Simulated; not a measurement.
Reactions of CH$_{4}$FGaOS (`C[O][Ga]([F])[SH]`).

Program: an electronic-structure code. Geometries: PBE0-D4/def2-TZVP. ΔE: electronic, gas phase. CBS: MP2 limit from def2 TZ/QZ plus the TZ coupled-cluster correction, frozen cores. This one scheme is used for every species, atoms too. Functionals use def2-TZVPP. Open shells (•) are unrestricted, without spin–orbit coupling. Spin–orbit coupling would lower the free atoms: a little for C, F, O, S; clearly for Ga. For Ga, Se outer-core shells are correlated without core-valence functions, so the limit isn't a true one: a few kJ/mol of doubt a bond, and 10 to 20 or more in all where bonds break to atoms. Scalar relativity is left out up to krypton. Each species was taken in one conformer, which may not be the lowest.

| reaction | CCSD(T)/CBS(def2) (eV) |
| --- | --- |
| `C[O][Ga]([F])[SH]` + `C=N` → `C=NC` + `[OH][Ga]([F])[SH]` | -0.48 |
| `C[O][Ga]([F])[SH]` + CH₄ → `C[O][Ga]([CH3])[F]` + H₂S | ? |
| `C[O][Ga]([F])[SH]` + H₂O → `[OH][Ga]([F])[SH]` + CH₃OH | -0.01 |
| `C[O][Ga]([F])[SH]` + H₂O → `C[O][Ga]([OH])[SH]` + H–F | 0.25 |
| `C[O][Ga]([F])[SH]` → `[CH2]` (triplet) + `[OH][Ga]([F])[SH]` | ? |
| `C[O][Ga]([F])[SH]` + `CC` → `C[CH2][Ga]([F])[SH]` + CH₃OH | ? |
| `C[O][Ga]([F])[SH]` + CH₄ → `C[O][Ga]([CH3])[SH]` + H–F | 0.86 |
| `C[O][Ga]([F])[SH]` + H₂Se → `[F][Ga]([SH])[SeH]` + CH₃OH | -0.54 |
| `C[O][Ga]([F])[SH]` → C• + F• + Ga• + 4 H• + O• + S• | 32.75 |
| `C[O][Ga]([F])[SH]` + H₂ → `C[O][GaH][SH]` + H–F | 0.59 |

Fill in the missing values. (An estimate is asked.)

Computed: `C[O][Ga]([F])[SH]` + CH₄ → `C[O][Ga]([CH3])[F]` + H₂S: +0.95 eV; `C[O][Ga]([F])[SH]` → `[CH2]` (triplet) + `[OH][Ga]([F])[SH]`: +3.87 eV; `C[O][Ga]([F])[SH]` + `CC` → `C[CH2][Ga]([F])[SH]` + CH₃OH: +0.57 eV.

Largest T1 diagnostic: 0.014, for `C[O][GaH][SH]`.

Wall-clock times of runs on species here (2 to 12 atoms): PBE0-D4/def2-TZVPP single point (19 runs), 0.05 to 18 s each on 2 to 4 threads, plus one NVIDIA H100 GPU for one of the runs; PBE0-D4/def2-TZVP vibrational analysis (17 runs), 0.15 s to 3.8 min each on 2 to 4 threads, plus one NVIDIA H100 GPU for 4 of the runs. They ran on AMD EPYC 7R13 or Arm Neoverse V1 (where recorded). Some hosts and some GPUs were shared, so the times are rough. The program was a development build.
